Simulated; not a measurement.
Reactions of C$_{3}$H$_{10}$OSi, SMILES `CO[SiH](C)C`.

Computed with an electronic-structure code on PBE0-D4/def2-TZVP structures; ΔE is electronic, products minus reactants. CBS: MP2 limit from def2 TZ/QZ plus the TZ coupled-cluster correction, frozen cores. This one scheme is used for every species, atoms too. Open shells (•) are unrestricted, without spin–orbit coupling. Spin–orbit coupling would lower the free atoms: a little for C, O, Si. def2 core potentials past Kr. Bonds to I are less sure, by a few kJ/mol each and by 10 to 20 or more in all where they break to atoms, as the def2 sets lack core-valence functions. Each species was taken in one conformer, which may not be the lowest.

Order these by ΔE at CCSD(T)/CBS, lowest first. (An estimate is asked.)
A. `CO[SiH](C)C` + HCl → `CO[SiH](C)Cl` + CH₄
B. `CO[SiH](C)C` + `O[Si](O)(O)O` → `CO[SiH](C)O[Si](O)(O)O` + CH₄
C. `CO[SiH](C)C` + `BN[SiH2]C` → `BN([SiH2]C)[SiH](C)C` + CH₃OH
D. `CO[SiH](C)C` + `C=C=CO` → `C=C=COC` + `CO[SiH2]C`
E. `CO[SiH](C)C` + H₂ → `CO[SiH2]C` + CH₄
F. `CO[SiH](C)C` + HI → `C[SiH](C)I` + CH₃OH
G. `CO[SiH](C)C` → 3 C• + 10 H• + O• + Si•
H. `CO[SiH](C)C` → `C[O]`• + `C[SiH]C`•

B (-32.4 kcal/mol), A (-28.0 kcal/mol), E (-4.2 kcal/mol), F (-0.3 kcal/mol), C (+10.6 kcal/mol), D (+21.1 kcal/mol), H (+122.5 kcal/mol), G (+1357.1 kcal/mol).

Largest T1 diagnostic: 0.019, for `C[O]`•.

Wall times of runs on species here (2 to 21 atoms): PBE0-D4/def2-TZVP relaxation (17 runs), 0.15 to 52 s each on 2 to 6 threads, plus one NVIDIA H100 GPU for 2 of the runs; PBE0-D4/def2-TZVP vibrational analysis (14 runs), 0.15 s to 4.1 min each on 2 to 4 threads. They ran on various AMD EPYC and Arm Neoverse processors (where recorded). Some hosts and some GPUs were shared with other jobs. The program was a development build.
